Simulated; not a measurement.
Reactions of `[NH2][SnH2][CH2][SiH3]`.

Gas-phase electronic energies from the program, PBE0-D4/def2-TZVP geometries. CCSD(T)/CBS adds triple-zeta CCSD(T) − MP2 to the extrapolated MP2 energy (def2 sets, frozen cores). This one scheme is used for every species, atoms too. DFT in def2-TZVPP. B3LYP here is the variant with VWN-RPA as its local correlation; programs differ in this. No spin–orbit coupling; open shells (•) take unrestricted orbitals. Spin–orbit coupling would lower the free atoms: a little for C, Si; strongly for Sn. Elements past krypton have def2 core potentials. For Br, Sn outer-core shells are correlated without core-valence functions, so the limit isn't a true one: a few kJ/mol of doubt a bond, and 10 to 20 or more in all where bonds break to atoms. Scalar relativity is left out up to krypton. Each species was taken in one conformer, which may not be the lowest.

```
                                                           reaction  B3LYP-D4 (kJ/mol)
     `[NH2][SnH2][CH2][SiH3]` + H₂O → `[NH2][SnH2][OH]` + `C[SiH3]`                -35
     `[NH2][SnH2][CH2][SiH3]` + HBr → `[NH2][SnH2][Br]` + `C[SiH3]`               -124
                     `[NH2][SnH2][CH2][SiH3]` → `C[NH][SnH2][SiH3]`                 42
     `[NH2][SnH2][CH2][SiH3]` + H₂S → `[SiH3][CH2][SnH2][SH]` + NH₃                -73
              `[NH2][SnH2][CH2][SiH3]` → C• + 9 H• + N• + Si• + Sn•               3994
`[NH2][SnH2][CH2][SiH3]` + `C#CO` → `C#C[O][SnH2][NH2]` + `C[SiH3]`                -81
    `[NH2][SnH2][CH2][SiH3]` + NH₃ → `[NH2][SnH2][NH2]` + `C[SiH3]`                -10
`[NH2][SnH2][CH2][SiH3]` + `FCCl` → `FC(Cl)C[SiH3]` + `[NH2][SnH3]`                 19
      `[NH2][SnH2][CH2][SiH3]` + H–F → `[NH2][SnH2][F]` + `C[SiH3]`                -90
    `[NH2][SnH2][CH2][SiH3]` + CH₄ → `[CH3][SnH2][CH2][SiH3]` + NH₃                 18
```

Task: Give the CCSD(T)/CBS values in the same order. (An estimate is asked.)

Result: the program gave: -26, -118, 53, -72, 4020, -72, -5, 26, -74, 13 kJ/mol.

Largest T1 diagnostic: 0.014, for `C#C[O][SnH2][NH2]`.

Wall-clock times of runs on species here (2 to 14 atoms): PBE0-D4/def2-TZVPP single point (20 runs), 0.15 to 4.2 s each on 2 to 4 threads, plus one NVIDIA H100 GPU for one of the runs; PBE0-D4/def2-TZVP vibrational analysis (13 runs), 0.8 s to 1.7 min each on 2 to 4 threads. They ran on various AMD EPYC, Arm Neoverse and Intel Xeon processors (where recorded). Some hosts and some GPUs were shared with other jobs. The program was a development build.
